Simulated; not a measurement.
The numbers below are computed, except where a source is named.
Species: the lawrencium ion Lr5+. Configuration: [Rn] 5f12. Code: a radial shooting solver on a logarithmic mesh with Libxc functionals. Model: Dirac Kohn-Sham, PBE, spin-unpolarised, spherical densities, finite nucleus; open shells fill j = l - 1/2 first; Fermi nuclear charge, rms radius 5.95 fm (estimated from 0.836 A^(1/3) + 0.57 fm).

Normalised radial functions P(r) = r R(r) (large component), r in bohr:

r,6p3/2
0.0006508,0.0009
0.00101,0.0021
0.001556,0.0045
0.002417,0.0097
0.003723,0.0201
0.00578,0.0407
0.008903,0.0763
0.01382,0.1300
0.02129,0.1834
0.03306,0.1787
0.05093,0.0324
0.07908,-0.2131
0.1218,-0.1929
0.1891,0.2496
0.2913,0.2322
0.4487,-0.4517
0.6967,-0.1597
1.073,0.8336
1.666,0.8480
2.567,0.2720
3.986,0.0223

6p3/2: eigenvalue -81.570 eV, 4 radial nodes at r = 0.0541, 0.151, 0.339, 0.745 bohr, <r> = 1.47 bohr, 90 % of the charge inside 2.09 bohr.

The calculation behind this took 0.15 s (wall time) on one thread (processor not recorded).
